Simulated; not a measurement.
Al₁₀Sb₉Cl₃ was relaxed with PBE-D4 (def2-SVP) in these states: charge -1 doublet, neutral singlet. The geometries follow in no particular order.

In the def2 sets Sb takes a core potential; there is no spin–orbit coupling. Single mean-field runs in def2-SVP are fitted with def2-universal-jkfit.

A:

Cartesian coordinates in Å:
```
Al 2.051 -3.768 0.233
Al 2.001 0.711 2.050
Al 1.240 -3.707 -2.145
Al 0.660 -1.063 -0.260
Al 0.350 1.181 -2.957
Al -1.970 -1.543 -1.004
Al -1.534 3.049 -0.630
Al -1.050 -1.894 1.848
Al -1.270 0.641 0.605
Al -0.162 3.504 1.495
Sb -0.234 -5.091 -0.367
Sb 1.620 -2.030 2.158
Sb 0.232 1.923 3.653
Sb -2.598 -3.642 0.536
Sb -0.057 -1.540 -2.879
Sb 1.207 1.657 -0.418
Sb -2.004 2.433 -3.189
Sb -3.354 0.817 -1.162
Sb -2.084 0.267 3.083
Cl 4.091 1.120 2.257
Cl 1.867 1.666 -4.390
Cl 0.998 5.309 1.483
```

B:

```xyz
22

Al   -3.986   -0.035   -1.090
Al   -0.269   -2.728   -1.105
Al   -3.111    2.304   -1.199
Al   -1.292    0.350   -0.542
Al    1.422    2.386   -1.504
Al   -0.804    1.927    1.701
Al    3.337    0.318    0.517
Al   -1.828   -0.937    1.994
Al    0.750   -0.270    1.153
Al    3.022   -2.143   -0.106
Sb   -4.624    1.638    0.942
Sb   -2.765   -2.204   -0.178
Sb    1.208   -3.918    0.784
Sb   -2.851    1.192    3.255
Sb   -0.844    3.449   -0.497
Sb    1.156   -0.363   -1.623
Sb    3.391    2.958    0.222
Sb    1.868    1.851    2.469
Sb    0.376   -2.172    2.951
Cl   -0.344   -3.712   -3.029
Cl    1.786    3.040   -3.538
Cl    4.403   -2.934   -1.578
```

Question: Judge from the bond lengths which geometry belongs to which state (an estimate).

Answer: A is the neutral singlet (Al4–Sb15 2.757 Å, Al4–Sb12 2.776 Å, Al9–Sb16 2.866 Å); B is the charge -1 doublet (Al4–Sb15 3.131 Å, Al4–Sb12 2.971 Å, Al9–Sb16 2.808 Å).

The restricted singlet is unstable towards broken spin symmetry in Hartree–Fock (as tested in another run); at PBE-D4/def2-SVP this wasn't settled.

Timing: of two timed runs behind this (PBE-D4/def2-SVP relaxation; inputs of 22 atoms), the shorter took 82 s of wall time and the longer 3.2 min, on one NVIDIA H100 GPU, with 2 threads of AMD EPYC 7R13. Launch command: `dft run in.yaml --threads 2 --pin off --events-out ev --progress --plain --max-ram 32768MiB --backend cuda --devices 0, --max-vram 18GiB`. The hosts and some GPUs were shared, so the times are rough. The program was a development build.
